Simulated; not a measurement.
All-electron atom: Nd4+ in [Xe] 4f1.75 5d0.25 (fractional occupations, a model configuration). All-electron calculation, Dirac Kohn-Sham, PBEsol, spin-unpolarised, spherical densities, point nucleus; open shells are shared between the two j in proportion to 2j + 1. Program: a radial shooting solver on a logarithmic mesh with Libxc functionals.

X-ray form factor f0, the Fourier transform of the density (f0(0) = 56):

sin(theta)/lambda (1/angstrom)  f0 (electrons)
0.05                                    55.376
0.1                                     53.618
0.15                                    51.024
0.2                                     47.970
0.25                                    44.803
0.3                                     41.769
0.4                                     36.524
0.5                                     32.353
0.6                                     28.915
0.8                                     23.448
1                                       19.602
1.25                                    16.511
1.5                                     14.300
2                                       10.500

Run time: the run behind this took 0.19 s of wall time on one thread (processor not recorded).
